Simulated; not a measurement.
A basis-limit estimate, worked out

An elementary step of CH9NOSi, singlet (SiNH₅O ([NH2][SiH2][OH]) + CH₄ → CH₇NSi ([CH3][SiH2][NH2]) + H₂O; bonds formed: Si1–C7, O2–H6; bonds broken: Si1–O2, H6–C7). “Start” is the structure reached by relaxing down from the saddle towards the reactants; PBE0-D4/def2-TZVP structures. The saddle:

Si1  (-0.121, -0.708, -0.004)
O2  (-1.344, 0.660, 0.505)
H3  (1.145, -1.320, -0.535)
H4  (-1.195, -1.412, -0.745)
N5  (0.232, -1.021, 1.649)
H6  (-0.568, 1.017, -0.376)
C7  (0.449, 0.942, -1.305)
H8  (-1.090, 1.088, 1.329)
H9  (0.986, -1.647, 1.877)
H10  (-0.440, -0.943, 2.395)
H11  (0.029, 1.913, -1.606)
H12  (1.476, 1.114, -0.985)
H13  (0.440, 0.316, -2.199)
(Å)

Computed with an electronic-structure code (basis: def2-TZVPP and def2-QZVPP); correlated methods freeze the cores.

Energies in eV:

| quantity | saddle | start |
| --- | --- | --- |
| Hartree–Fock, triple zeta (X = 3) | -12554.81963 | -12558.73578 |
| Hartree–Fock, quadruple zeta (X = 4) | -12555.31116 | -12559.24256 |
| MP2 correlation, X = 3 | -22.41294 | -21.38735 |
| MP2 correlation, X = 4 | -23.99236 | -22.95662 |
| CCSD(T) correlation, X = 3 | -24.32505 | -23.37716 |

**Question.** Work out the barrier at the basis limit: extrapolate Hartree–Fock as E(X) = E∞ + A exp(−7.88 √X) and the MP2 correlation as E(X) = E∞ + B X^−2.97 (the exponents that Neese and Valeev fitted for def2-TZVPP and QZVPP), then add CCSD(T) − MP2 in triple zeta.

**Answer.** Each step is linear, so take the differences first (saddle − start): Hartree–Fock 3.91615 (X = 3) and 3.93140 (X = 4); MP2 correlation -1.02559 and -1.03574; CCSD(T) correlation -0.94789.
Two points give E∞ = E(4) + w [E(4) − E(3)], with w = 1/(exp(7.88 (2 − √3)) − 1) = 0.1377 for Hartree–Fock and w = 1/((4/3)^2.97 − 1) = 0.7407 for the correlation.
Hartree–Fock: 3.93140 + 0.1377 × 0.01525 = 3.9335 eV.
MP2 correlation: -1.03574 + 0.7407 × (-0.01015) = -1.0433 eV.
CCSD(T) − MP2: -0.94789 − (-1.02559) = 0.0777 eV.
Sum: 3.9335 + (-1.0433) + 0.0777 = 2.9679 eV, or 68.44 kcal/mol. Plain CCSD(T) in triple zeta gives 2.9683 eV, so the larger basis shifts the result by -0.0004 eV.

No T1 diagnostic of these runs exceeds 0.011.

Labels in which every atom is bracketed show which atoms are joined, not bond orders.

For scale, one of the runs: CCSD(T)/def2-TZVPP, 261 basis functions, launched by `dft run in.yaml --threads 4 --pin off --events-out ev --progress --plain --max-ram 9574MiB`. The run took 2.6 min on 4 CPU threads of an Arm Neoverse V1 (shared host), with 6.3 GiB of host memory at its peak.
